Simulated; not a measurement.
Program: an electronic-structure code.

input.yaml

```yaml
crystal:
  periodic: [false, false, false]
  atoms:
    - { symbol: B, position_ang: [0.076371, -1.039335, -0.50698] }
    - { symbol: H, position_ang: [-0.479486, -2.00532, -0.023941] }
    - { symbol: O, position_ang: [1.302857, -1.130134, -1.110317] }
    - { symbol: H, position_ang: [1.627061, -2.04829, -1.083372] }
    - { symbol: O, position_ang: [-0.49721, 0.20876, -0.476507] }
    - { symbol: H, position_ang: [-1.362918, 0.180664, -0.029871] }
    - { symbol: Si, position_ang: [-0.066519, 2.958119, 1.38651] }
    - { symbol: H, position_ang: [-0.043274, 4.180574, 2.257532] }
    - { symbol: H, position_ang: [0.621346, 3.256191, 0.093354] }
    - { symbol: H, position_ang: [-1.500523, 2.588043, 1.140188] }
    - { symbol: H, position_ang: [0.622497, 1.840425, 2.106804] }
basis:
  gaussian: { orbitals: "6-31G*" }
hamiltonian:
  xc: pbe
neb:
  order_check: false
  images: 9
  f_tol: 0.03
  max_iterations: 3
  final_atoms:
    - { symbol: B, position_ang: [0.36996579, 0.72838639, -0.36276178] }
    - { symbol: H, position_ang: [-1.25367438, -1.08213335, 2.37047149] }
    - { symbol: O, position_ang: [1.45379232, 0.42221027, -1.15419651] }
    - { symbol: H, position_ang: [1.50972994, -0.52630856, -1.39935835] }
    - { symbol: O, position_ang: [-0.57914683, -0.17978673, 0.05742515] }
    - { symbol: H, position_ang: [-0.41250058, -1.09687124, -0.24975542] }
    - { symbol: Si, position_ang: [0.17910398, 2.66392812, 0.24892377] }
    - { symbol: H, position_ang: [1.15178129, 2.96184069, 1.35787675] }
    - { symbol: H, position_ang: [0.47767424, 3.62693006, -0.86574768] }
    - { symbol: H, position_ang: [-1.19857793, 2.96395149, 0.7659401] }
    - { symbol: H, position_ang: [-1.39794582, -1.49245015, 2.98458249] }
  initial_path:
    images:
      - { positions_ang: [[0.076371, -1.039335, -0.50698], [-0.479486, -2.00532, -0.023941], [1.302857, -1.130134, -1.110317], [1.627061, -2.04829, -1.083372], [-0.49721, 0.20876, -0.476507], [-1.362918, 0.180664, -0.029871], [-0.066519, 2.958119, 1.38651], [-0.043274, 4.180574, 2.257532], [0.621346, 3.256191, 0.093354], [-1.500523, 2.588043, 1.140188], [0.622497, 1.840425, 2.106804]] }
      - { positions_ang: [[0.06279011, -0.83167754, -0.40519525], [-0.38758663, -1.60358068, 0.28918209], [1.29076172, -0.90406427, -1.02432946], [1.61114931, -1.82889516, -1.03208425], [-0.63764679, 0.16573582, -0.52630294], [-1.43245907, -0.02623434, -0.12868942], [-0.03511306, 2.7933043, 1.2505978], [0.09374629, 3.78052898, 2.21763346], [0.68496742, 3.18726628, 0.03645215], [-1.45166522, 2.6099965, 1.05453949], [0.50125793, 1.64731712, 2.02159631]] }
      - { positions_ang: [[0.04920921, -0.62402009, -0.3034105], [-0.29568726, -1.20184136, 0.60230519], [1.27866644, -0.67799454, -0.93834191], [1.59523763, -1.60950032, -0.9807965], [-0.77808358, 0.12271163, -0.57609888], [-1.50200015, -0.23313268, -0.22750783], [-0.00370712, 2.6284896, 1.11468561], [0.23076658, 3.38048396, 2.17773492], [0.74858885, 3.11834156, -0.02044971], [-1.40280745, 2.63195, 0.96889099], [0.38001886, 1.45420923, 1.93638863]] }
      - { positions_ang: [[0.03562832, -0.41636263, -0.20162575], [-0.20378789, -0.80010204, 0.91542828], [1.26657115, -0.45192481, -0.85235437], [1.57932594, -1.39010548, -0.92950875], [-0.91852037, 0.07968745, -0.62589481], [-1.57154122, -0.44003102, -0.32632625], [0.02769882, 2.4636749, 0.97877341], [0.36778687, 2.98043893, 2.13783639], [0.81221027, 3.04941684, -0.07735156], [-1.35394967, 2.6539035, 0.88324248], [0.25877979, 1.26110135, 1.85118094]] }
      - { positions_ang: [[0.02204742, -0.20870517, -0.099841], [-0.11188852, -0.39836271, 1.22855137], [1.25447587, -0.22585509, -0.76636682], [1.56341425, -1.17071063, -0.87822101], [-1.05895716, 0.03666327, -0.67569075], [-1.6410823, -0.64692936, -0.42514467], [0.05910476, 2.2988602, 0.84286122], [0.50480716, 2.58039391, 2.09793785], [0.87583169, 2.98049213, -0.13425342], [-1.3050919, 2.675857, 0.79759397], [0.13754072, 1.06799347, 1.76597326]] }
      - { positions_ang: [[0.00846653, -0.00104772, 0.00194375], [-0.01998915, 0.00337661, 1.54167447], [1.24238059, 0.00021464, -0.68037928], [1.54750257, -0.95131579, -0.82693326], [-1.19939395, -0.00636092, -0.72548669], [-1.71062337, -0.8538277, -0.52396308], [0.0905107, 2.1340455, 0.70694902], [0.64182745, 2.18034889, 2.05803931], [0.93945312, 2.91156741, -0.19115527], [-1.25623412, 2.69781049, 0.71194546], [0.01630164, 0.87488558, 1.68076557]] }
      - { positions_ang: [[0.08076638, 0.14483911, -0.07099736], [-0.2667262, -0.21372538, 1.70743387], [1.28466294, 0.08461377, -0.77514272], [1.53994804, -0.86631435, -0.94141828], [-1.07534453, -0.04104608, -0.56890432], [-1.45099881, -0.90243641, -0.46912155], [0.10822936, 2.24002202, 0.61534397], [0.74381822, 2.33664725, 1.9180068], [0.84709734, 3.05463994, -0.32607375], [-1.24470288, 2.75103869, 0.72274439], [-0.26654785, 0.40141844, 1.94152895]] }
      - { positions_ang: [[0.15306623, 0.29072593, -0.14393847], [-0.51346324, -0.43082737, 1.87319328], [1.32694528, 0.16901289, -0.86990617], [1.53239352, -0.7813129, -1.0559033], [-0.95129511, -0.07573124, -0.41232195], [-1.19137426, -0.95104511, -0.41428002], [0.12594801, 2.34599855, 0.52373892], [0.84580898, 2.49294561, 1.77797429], [0.75474156, 3.19771247, -0.46099224], [-1.23317164, 2.80426689, 0.73354332], [-0.54939734, -0.07204871, 2.20229234]] }
      - { positions_ang: [[0.22536608, 0.43661275, -0.21687957], [-0.76020029, -0.64792937, 2.03895268], [1.36922763, 0.25341202, -0.96466962], [1.52483899, -0.69631145, -1.17038831], [-0.82724568, -0.11041641, -0.25573959], [-0.9317497, -0.99965382, -0.35943849], [0.14366667, 2.45197507, 0.43213387], [0.94779975, 2.64924397, 1.63794177], [0.66238579, 3.340785, -0.59591072], [-1.22164041, 2.85749509, 0.74434225], [-0.83224683, -0.54551586, 2.46305572]] }
      - { positions_ang: [[0.29766594, 0.58249957, -0.28982068], [-1.00693734, -0.86503136, 2.20471208], [1.41150998, 0.33781114, -1.05943306], [1.51728446, -0.61131001, -1.28487333], [-0.70319626, -0.14510157, -0.09915722], [-0.67212514, -1.04826253, -0.30459696], [0.16138532, 2.5579516, 0.34052882], [1.04979052, 2.80554233, 1.49790926], [0.57003001, 3.48385753, -0.7308292], [-1.21010917, 2.91072329, 0.75514117], [-1.11509633, -1.018983, 2.72381911]] }
      - { positions_ang: [[0.36996579, 0.72838639, -0.36276178], [-1.25367438, -1.08213335, 2.37047149], [1.45379232, 0.42221027, -1.15419651], [1.50972994, -0.52630856, -1.39935835], [-0.57914683, -0.17978673, 0.05742515], [-0.41250058, -1.09687124, -0.24975542], [0.17910398, 2.66392812, 0.24892377], [1.15178129, 2.96184069, 1.35787675], [0.47767424, 3.62693006, -0.86574768], [-1.19857793, 2.96395149, 0.7659401], [-1.39794582, -1.49245015, 2.98458249]] }
  n_images: 5
```

Launched with:

```bash
$ dft run input.yaml --threads 1 --pin off --max-ram 2048MiB --backend cpu --events-out ev --progress --plain --runs-dir out
```

Question: Does this input run?

Answer: The input was rejected before any iteration.

```
Error: YAML parse error: error: line 49 column 3: unknown field `n_images`, expected one of images, spring, climbing, order_check, relax_end_points, f_tol, exx_force_gate, max_iterations, max_displacement, density_extrapolation, optimiser, initial_path, freeze_fraction, magnetization_jump, magnetization_bend, levels_near_fermi, parallel_images, constraints, final_atoms
  --> <input>:49:3
   |
47 |       - { positions_ang: [[0.29766594, 0.58249957, -0.28982068], [-…
48 |       - { positions_ang: [[0.36996579, 0.72838639, -0.36276178], [-…
49 |   n_images: 5
   |   ^ unknown field `n_images`, expected one of images, spring, climbing, order_check, relax_end_points, f_tol, exx_force_gate, max_iterations, max_displacement, density_extrapolation, optimiser, initial_path, freeze_fraction, magnetization_jump, magnetization_bend, levels_near_fermi, parallel_images, constraints, final_atoms
```

The PBE/6-31G* path search behind this (11 atoms in its input) lasted 0.02 s of wall time on one thread of Intel Xeon 6975P-C (Granite Rapids). The host was shared, and the program was a development build.
